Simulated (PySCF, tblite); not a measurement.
Compound: C₇H₄ClNO.
Structure used (GFN2-xTB), in Å, numbered top down from 1:
```
atom  x, y, z in Å
Cl1   -0.786    3.143   -0.364
C2    -0.646    1.441   -0.146
C3    -1.750    0.635    0.046
C4    -1.622   -0.746    0.224
C5    -0.396   -1.369    0.214
C6     0.730   -0.570    0.019
C7     2.143   -0.756   -0.065
N8     2.746    0.371   -0.263
O9     1.819    1.365   -0.325
C10    0.602    0.823   -0.158
H11   -2.729    1.087    0.060
H12   -2.519   -1.328    0.372
H13   -0.298   -2.433    0.352
H14    2.705   -1.665    0.013
```

Method used: PBE0/pcSseg-1 in PySCF (dipole) on a GFN2-xTB geometry, gas phase.

Masses are those of the commonest isotopes; rigid-rotor values at the optimised geometry. 

Q: Give the principal moments of inertia and the rotational constants in GHz.

A: Ia = 276.10, Ib = 431.84, Ic = 707.94 u·Å²; 505379 MHz·u·Å²/I gives 1830, 1170 and 713.9 MHz, that is A = 1.8304, B = 1.1703, C = 0.7139 GHz.

Q: What kind of rotor is it?

A: An asymmetric top. Ray's parameter κ = (2B − A − C)/(A − C) = -0.182; −1 is the prolate and +1 the oblate limit.

Q: What does the inertial defect say?

A: Planar: Δ = Ic − Ia − Ib = 0.00 u·Å². For a rigid frame Δ = −2 Σ m c², so it vanishes when all atoms lie in the ab plane; here none is more than 0.01 Å from it.

Q: Which types of transition are allowed, and where do some lines up to J = 4 fall?

A: The dipole components are |μa| = 0.98 D, |μb| = 3.84 D, |μc| = 0.00 D; the mirror of this Cs structure is the ab plane, so μc vanishes by symmetry and there are no c-type lines. The squared components, which scale the intensities, stand as 0.07 : 1.00 (a : b). Some lines, for components of 0.1 D or more:

```csv
type,branch,"J(Ka,Kc)",MHz,lower level (cm⁻¹)
a,Q,"1(1,0) ← 1(1,1)",456,0.085
b,Q,"1(1,0) ← 1(0,1)",1117,0.063
a,Q,"4(2,2) ← 4(2,3)",1778,0.743
b,Q,"3(2,1) ← 3(1,2)",2158,0.448
b,R,"1(1,1) ← 0(0,0)",2544,0.000
a,Q,"3(1,2) ← 3(1,3)",2697,0.358
b,Q,"3(1,2) ← 3(0,3)",2854,0.353
b,Q,"2(2,1) ← 2(1,2)",3350,0.195
a,Q,"4(1,3) ← 4(1,4)",4297,0.571
b,R,"3(0,3) ← 2(1,2)",4719,0.195
a,R,"3(1,3) ← 2(1,2)",4877,0.195
b,Q,"4(3,2) ← 4(2,3)",4914,0.743
a,R,"3(0,3) ← 2(0,2)",5091,0.183
a,R,"3(2,2) ← 2(2,1)",5652,0.307
b,Q,"4(4,1) ← 4(3,2)",6016,0.906
a,R,"3(1,2) ← 2(1,1)",6204,0.241
a,R,"4(0,4) ← 3(0,3)",6480,0.353
b,R,"4(1,4) ← 3(0,3)",6535,0.353
b,R,"3(2,2) ← 2(1,1)",7633,0.241
a,R,"4(3,1) ← 3(3,0)",8008,0.648
a,R,"4(2,2) ← 3(2,1)",8450,0.520
b,R,"3(3,0) ← 2(2,1)",10227,0.307
b,R,"4(3,2) ← 3(2,1)",11586,0.520
b,R,"4(2,2) ← 3(1,3)",13305,0.358
b,R,"4(4,1) ← 3(3,0)",13757,0.648
```

Q: Estimate the classical rotational partition function at 25 K, 50 K and 500 K.

A: Point group Cs, symmetry number σ = 1; q = (√π/σ)·√((kT/h)³/(ABC)), k/h = 20836.6 MHz/K: 17000 at 25 K, 48200 at 50 K, 1520000 at 500 K.

Its GFN2-xTB frequencies are all real (lowest 139 cm⁻¹). Constants of a rigid frame at the computed geometry: no zero-point averaging, no centrifugal distortion. Quadrupole hyperfine structure (14N, 35Cl) is left out.

On one thread of an Arm Neoverse N1, no GPU, on a shared host, this took 66 s of wall time (grids of density and orbitals included). This is the PBE0/pcSseg-1 job that gave the dipole, with the shieldings it also computed.
